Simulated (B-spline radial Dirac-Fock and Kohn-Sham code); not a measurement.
**Magnetic form factor of the 3d shell of Md⁸⁰⁺**

System: Md⁸⁰⁺, configuration [Ar] 3d3.

Input of the calculation (task.json; shells as n, l, electrons):

```json
{"items": [{
  "Z": 101,
  "q": 80,
  "cfg": [[1, 0, 2], [2, 0, 2], [2, 1, 6], [3, 0, 2], [3, 1, 6], [3, 2, 3]],
  "A": 258,
  "rrms": 5.8921,
  "do": ["scatter"],
  "s": [0.0, 0.05, 0.1, 0.15, 0.2, 0.25, 0.3, 0.35, 0.4, 0.45, 0.5, 0.6, 0.7, 0.8, 0.9, 1.0, 1.1, 1.2, 1.4, 1.6, 1.8, 2.0, 2.5, 3.0, 3.5, 4.0, 5.0, 6.0],
  "pz": [0, 0.1, 0.2, 0.3, 0.4, 0.5, 0.6, 0.8, 1.0, 1.2, 1.4, 1.6, 1.8, 2.0, 2.5, 3.0, 4.0, 5.0, 7.0, 10.0, 15.0, 20.0, 30.0, 40.0, 60.0, 100.0],
  "hv_scatter": [1000, 2000, 5000, 8047.8, 10000, 100000, 500000, 1000000]
}]}
```

Command: `python xray_run.py task.json out`

The computed values come from a radial finite-basis atomic code: Dirac-Fock orbitals of the configuration average with a finite nucleus. ⟨j_K⟩ is the integral of the 3d radial density with the spherical Bessel function j_K(4πsr), s = sin θ/λ.

```csv
s (Å⁻¹),⟨j0⟩,⟨j2⟩,⟨j4⟩
0,1.0000,0.0000,0.0000
0.05,0.9997,0.0001,0.0000
0.1,0.9989,0.0004,0.0000
0.15,0.9975,0.0010,0.0000
0.2,0.9955,0.0018,0.0000
0.25,0.9930,0.0028,0.0000
0.3,0.9900,0.0040,0.0000
0.35,0.9864,0.0054,0.0000
0.4,0.9823,0.0071,0.0000
0.45,0.9776,0.0089,0.0000
0.5,0.9725,0.0109,0.0000
0.6,0.9606,0.0156,0.0001
0.7,0.9468,0.0210,0.0002
0.8,0.9310,0.0272,0.0003
0.9,0.9135,0.0339,0.0005
1,0.8943,0.0413,0.0007
1.1,0.8736,0.0491,0.0011
1.2,0.8514,0.0574,0.0015
1.4,0.8034,0.0750,0.0026
1.6,0.7512,0.0935,0.0043
```

Radial moments of the shell: ⟨r²⟩ = 0.01515, ⟨r⁴⟩ = 0.0003831, ⟨r⁶⟩ = 1.455e-05 in powers of bohr.
